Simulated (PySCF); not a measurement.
CH₃O, charge -1, singlet, geometry from GFN2-xTB (a state made from the parent by changing its charge); WB97M-V/def2-SVPD (PySCF).

Input for PySCF:
```python
from pyscf import gto, scf, dft

mol = gto.M(
    atom='''
C    -0.513902    0.076268    0.022236
O     0.764491   -0.113457   -0.033078
H    -1.000216   -0.074947    1.060916
H    -0.878623    1.133456   -0.273663
H    -1.153683   -0.608455   -0.656041
''',
    basis='def2-svpd',
    charge=-1,
    spin=0,
    verbose=4,
)

mf = dft.RKS(mol)
mf.xc = 'wb97m_v'
mf.grids.atom_grid = (99, 590)
mf.grids.prune = None
mf.kernel()
```

The log (banner, timings and long lists left out):

```
PySCF version 2.14.0

[INPUT] verbose = 4
[INPUT] num. atoms = 5
[INPUT] num. electrons = 18
[INPUT] charge = -1
[INPUT] spin (= nelec alpha-beta = 2S) = 0
[INPUT] symmetry False subgroup None
[INPUT] Mole.unit = angstrom
[INPUT] Symbol           X                Y                Z      unit          X                Y                Z       unit  Magmom
[INPUT]  1 C     -0.513902000000   0.076268000000   0.022236000000 AA   -0.971134034866   0.144125632068   0.042019950106 Bohr   0.0
[INPUT]  2 O      0.764491000000  -0.113457000000  -0.033078000000 AA    1.444678614695  -0.214402656915  -0.062508360748 Bohr   0.0
[INPUT]  3 H     -1.000216000000  -0.074947000000   1.060916000000 AA   -1.890134305408  -0.141629303858   2.004840681169 Bohr   0.0
[INPUT]  4 H     -0.878623000000   1.133456000000  -0.273663000000 AA   -1.660356836744   2.141921414245  -0.517148120427 Bohr   0.0
[INPUT]  5 H     -1.153683000000  -0.608455000000  -0.656041000000 AA   -2.180144904567  -1.149813309122  -1.239737816486 Bohr   0.0

nuclear repulsion = 34.8653223958966
number of shells = 29
number of NR pGTOs = 93
number of NR cGTOs = 67
basis = def2-svpd
ecp = {}

******** <class 'pyscf.dft.rks.RKS'> ********
method = RKS
initial guess = minao
damping factor = 0
level_shift factor = 0
DIIS = <class 'pyscf.scf.diis.CDIIS'>
diis_start_cycle = 1
diis_space = 8
diis_damp = 0
SCF conv_tol = 1e-09
SCF conv_tol_grad = None
SCF max_cycles = 50
direct_scf = True
direct_scf_tol = 1e-13
XC library pyscf.dft.libxc version 7.1.2
    S. Lehtola, C. Steigemann, M. J. T. Oliveira, and M. A. L. Marques,  SoftwareX 7, 1–5 (2018)
XC functionals = wb97m_v
    N. Mardirossian and M. Head-Gordon,  J. Chem. Phys. 144, 214110 (2016)
radial grids:
    Treutler-Ahlrichs [JCP 102, 346 (1995); DOI:10.1063/1.469408] (M4) radial grids

becke partition: Becke, JCP 88, 2547 (1988); DOI:10.1063/1.454033
pruning grids: None
grids dens level: 3
symmetrized grids: False
atomic radii adjust function: <function treutler_atomic_radii_adjust>
User specified grid scheme (99, 590)
** Following is NLC and NLC Grids **
NLC functional = wb97m_v
radial grids:
    Treutler-Ahlrichs [JCP 102, 346 (1995); DOI:10.1063/1.469408] (M4) radial grids

becke partition: Becke, JCP 88, 2547 (1988); DOI:10.1063/1.454033
pruning grids: <function nwchem_prune>
grids dens level: 3
symmetrized grids: False
atomic radii adjust function: <function treutler_atomic_radii_adjust>
small_rho_cutoff = 0
Set gradient conv threshold to 3.16228e-05
Initial guess from minao.
tot grids = 292056
tot grids = 57624
init E= -114.895869018343
  HOMO = -0.310738474803623  LUMO = 0.0514222110682829  gap/eV = 9.85489
cycle= 1 E= -114.792874055831  delta_E= 0.103  |g|= 0.88  |ddm|= 2.15
  HOMO = 0.170549119239014  LUMO = 0.235607859283325  gap/eV = 1.77034
cycle= 2 E= -114.542210246204  delta_E= 0.251  |g|= 1.45  |ddm|= 2.29
  HOMO = -0.0514114685228181  LUMO = 0.237987540142272  gap/eV = 7.87495
cycle= 3 E= -114.969379161424  delta_E= -0.427  |g|= 0.0312  |ddm|= 1.68
  HOMO = -0.0579659835873684  LUMO = 0.241333829651924  gap/eV = 8.14436
cycle= 4 E= -114.969763221205  delta_E= -0.000384  |g|= 0.0106  |ddm|= 0.132
  HOMO = -0.0608410447652306  LUMO = 0.241339033838243  gap/eV = 8.22274
cycle= 5 E= -114.969797952603  delta_E= -3.47e-05  |g|= 0.00438  |ddm|= 0.0363
  HOMO = -0.0603702045560175  LUMO = 0.24148636201262  gap/eV = 8.21394
cycle= 6 E= -114.969804491457  delta_E= -6.54e-06  |g|= 0.00107  |ddm|= 0.0109
  HOMO = -0.0604196186682035  LUMO = 0.24146573898618  gap/eV = 8.21472
cycle= 7 E= -114.969805157602  delta_E= -6.66e-07  |g|= 0.000283  |ddm|= 0.00525
  HOMO = -0.0603530684096888  LUMO = 0.24148049902606  gap/eV = 8.21331
cycle= 8 E= -114.969805242887  delta_E= -8.53e-08  |g|= 4.69e-05  |ddm|= 0.00233
  HOMO = -0.0603580521219709  LUMO = 0.24148426254637  gap/eV = 8.21355
cycle= 9 E= -114.969805246414  delta_E= -3.53e-09  |g|= 6.28e-06  |ddm|= 0.000425
  HOMO = -0.0603589678540738  LUMO = 0.24148404309576  gap/eV = 8.21357
cycle= 10 E= -114.969805246448  delta_E= -3.42e-11  |g|= 8.77e-07  |ddm|= 4.26e-05
  HOMO = -0.0603589802454122  LUMO = 0.241484111748806  gap/eV = 8.21357
Extra cycle  E= -114.969805246449  delta_E= -4.83e-13  |g|= 4.03e-07  |ddm|= 5.77e-06
converged SCF energy = -114.969805246449
```
